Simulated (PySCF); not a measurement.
## What settings do to a single point of [Dy(NH2)2]+

The sound run of [Dy(NH2)2]+ (singlet in the valence; each metal's 4f electrons, 9 of them, lie in its core potential, out of spins and levels) uses PySCF 2.14.0, RKS TPSS, Dy lcecp-1-SVP with ECP55, N def2-SVP, H def2-SVP; non-relativistic Hamiltonian with scalar-relativistic core potentials where named; density fitting; no spin-orbit coupling, grid (50, 194), threshold 1e-8 Eh and 55 cycles, at the relaxed geometry:

```xyz
7

Dy    1.1476    0.0531   -0.0050
N    -0.1235    0.0991    1.6510
H     0.0789    0.1648    2.6578
H    -1.1497    0.0458    1.5735
N    -0.1302   -0.1222   -1.6492
H     0.0815   -0.1929   -2.6543
H    -1.1566   -0.1646   -1.5738
```

There Dy1 has a Mulliken charge of 1.16 e and the dipole about the centre of mass is 2.63 D. Each run below changes one thing and starts from free metal ions and neutral atoms unless it says otherwise; with 55 cycles, smearing, a level shift and second-order steps follow where DIIS fails, and their cycles count. Energy shifts count from the sound run. On f atoms grids over 110 angular points are at least (60, 302).

```
                                                       change    outcome  cycles  energy shift (eV)  largest force component (eV/Å)  charge on Dy1 (e)  dipole about the centre of mass (D)
                                               grid (99, 590)  converged      10            -0.0028                            0.02               1.16                                 2.63
start from a density of up to 30 smeared cycles (not counted)  converged       8             0.0000                            0.02               1.16                                 2.63
```

(1) One further run converged with energy shift (eV) 41.90, largest force component (eV/Å) 122.73, charge on Dy1 (e) 0.56, dipole about the centre of mass (D) 1.43. Which change was it?
A. N2 put 1.1 Å from Dy1, limit 79 cycles
B. all coordinates × 1.12
C. spin (2S) set to 1, limit 63 cycles

(2) And the other changes listed?

Unsound on purpose, so not properties of the compound: N2 put 1.1 Å from Dy1, limit 79 cycles.

Forces carry noise of the integration grid, about 0.01 to 0.03 eV/Å.

No frequency check is given that shows the relaxed geometry to be a minimum. An lcecp potential fixes the number of 4f electrons, so in runs with it no electron can move into or out of that shell.

Answers

(1) A.

(2) 
```csv
change,outcome,cycles,energy shift (eV),largest force component (eV/Å),charge on Dy1 (e),dipole about the centre of mass (D)
"spin (2S) set to 1, limit 63 cycles",refused,–,–,–,–,–
all coordinates × 1.12,converged,11,1.94,4.05,1.25,3.32
```

Timing: 6 of the runs behind this (PySCF; inputs of 7 atoms) took 4.7 s to 2 min of wall time each (median 10 s), on 2 threads of AMD EPYC 7R43 (Zen 3). The hosts were shared with other jobs, which can slow a run.
